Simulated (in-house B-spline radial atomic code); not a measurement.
Ionisation energies with and without relativity, with size and susceptibility from the Dirac run. Dirac energy differences include first-order Breit, QED and recoil terms. NIST's values go from ground level to ground level; the uncertainty of those that are theory runs from under 0.1 % in few-electron ions to several per cent in heavy many-electron ones. Computed with an all-electron radial atomic-structure program (B-spline basis): non-relativistic Hartree-Fock and Dirac-Hartree-Fock, averages of the configuration (point nuclei without relativity, finite nuclei with it).

For ions that NIST doesn't list, the configuration is carried over from the isoelectronic series.

| ion | configuration | configuration after | ionisation non-relativistic (eV) | ionisation Dirac Breit and QED (eV) | tabulated value (eV) | radius at density 0.001 (bohr) | diamagnetic susceptibility (10⁻⁶ cm³/mol) |
| --- | --- | --- | --- | --- | --- | --- | --- |
| C | [He] 2s2 2p2 | [He] 2s2 2p1 | 9.999 | 9.995 | 11.26029 | 3.634 | -11.123 |
| Si | [Ne] 3s2 3p2 | [Ne] 3s2 3p1 | 7.115 | 7.104 | 8.15168 | 4.464 | -25.921 |
| Ge | [Ar] 3d10 4s2 4p2 | [Ar] 3d10 4s2 4p1 | ? | ? | ? | ? | ? |
| Sn | [Kr] 4d10 5s2 5p2 | [Kr] 4d10 5s2 5p1 | 6.418 | 6.366 | 7.343918 | 4.786 | -49.247 |
| Pb | [Xe] 4f14 5d10 6s2 6p2 | [Xe] 4f14 5d10 6s2 6p1 | ? | ? | ? | ? | ? |
| Fl | [Rn] 5f14 6d10 7s2 7p2 | [Rn] 5f14 6d10 7s2 7p1 | 5.887 | 6.228 | - | 4.819 | -74.59 |

Fill in the row of Ge.

ionisation non-relativistic (eV): 6.908; ionisation Dirac Breit and QED (eV): 6.875; tabulated value (eV): 7.899435; radius at density 0.001 (bohr): 4.504; diamagnetic susceptibility (10⁻⁶ cm³/mol): -33.075.

Fill in the row of Pb.

ionisation non-relativistic (eV): 6.207; ionisation Dirac Breit and QED (eV): 6.155; tabulated value (eV): 7.41668; radius at density 0.001 (bohr): 4.8; diamagnetic susceptibility (10⁻⁶ cm³/mol): -59.221.

Timing: 24 timed runs behind this took 0.03 to 2.5 s of wall time each (median 0.51 s), on one thread (processor not recorded).
